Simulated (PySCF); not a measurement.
Compound: [closo-1-(CCH)B5H4]2-, C₂H₅B₅ (charge -2).
Cartesian coordinates in Å at the PBE0-D3(BJ)/def2-SVP level; atoms count from 1:
```
atom  x, y, z in Å
B1    -0.3415    0.2027    1.2605
B2     0.1863   -1.2779    0.3354
B3     0.3196    0.2844   -0.2885
B4    -1.2551   -1.2062    1.1943
B5    -1.2525   -0.3117   -0.2320
H6    -0.1768    0.9970    2.1869
H7     0.9725   -2.2116    0.1737
C8     1.2328    1.1491   -1.1434
C9     1.9755    1.8529   -1.8398
H10    2.6191    2.4645   -2.4420
H11   -1.9972   -1.8969    1.8820
H12   -2.1671   -0.1290   -1.0360
```

The calculation used PBE0-D3(BJ)/def2-SVP geometry optimisation, gas phase (PySCF).

(1) Which atoms are bound to B1, and at what distances?

(2) List the angles at B1.

(3) Describe the arrangement about B1 in numbers.

(4) What are the other bond lengths?

(5) Give some angles away from the centre.

(6) What are the rotational constants (commonest isotopes, rigid rotor)?

Answers

(1) 5 atoms: H6 1.231 Å, B4 1.681 Å, B3 1.686 Å, B5 1.823 Å, B2 1.824 Å. The nearest atom not counted as bound is H11, at 2.75 Å.

(2) 
```tsv
angle	degrees	distance of the outer atoms (Å)
B2–B1–H6	150.1	2.96
B5–B1–H6	149.9	2.95
B4–B1–H6	130.0	2.65
B3–B1–H6	127.4	2.62
B3–B1–B4	102.6	2.63
B2–B1–B5	60.0	1.82
B2–B1–B3	57.3	1.69
B4–B1–B5	57.3	1.68
B3–B1–B5	57.1	1.68
B2–B1–B4	57.1	1.68
```

(3) τ5 = (β − α)/60° = 0.00 from the two widest angles, 150.1° and 149.9° (0 for a square pyramid, 1 for a trigonal bipyramid). Some of the bound atoms are bonded to each other. The B–B distances aren't all alike: 1.681 to 1.824 Å.

(4) B3–C8 1.521 Å; B4–H11 1.225 Å; C8–C9 1.238 Å; C9–H10 1.073 Å.

(5) B1–B3–B2 65.5°, B1–B3–C8 141.2°, B1–B4–B2 65.8°, B3–C8–C9 180.0°.

(6) A = 9650, B = 1653, C = 1652 MHz: a prolate symmetric top.

Point group: C3v (every atom within 0.08 Å of its image). Charge -2, singlet. Whether so highly charged an anion holds all its electrons in the gas phase wasn't checked; a finite basis holds them in any case. The ion is multiply charged and computed without counter-ions or solvent. The geometry's basis has no diffuse functions, a weakness for an anion. Stationary, but not proved a minimum.

A run of the PBE0-D3(BJ)/def2-SVP geometry optimisation behind this (12 atoms in its input) took 1.8 min of wall time on one thread of Arm Neoverse N1, with a peak memory of 0.48 GiB. The host was shared with other jobs.
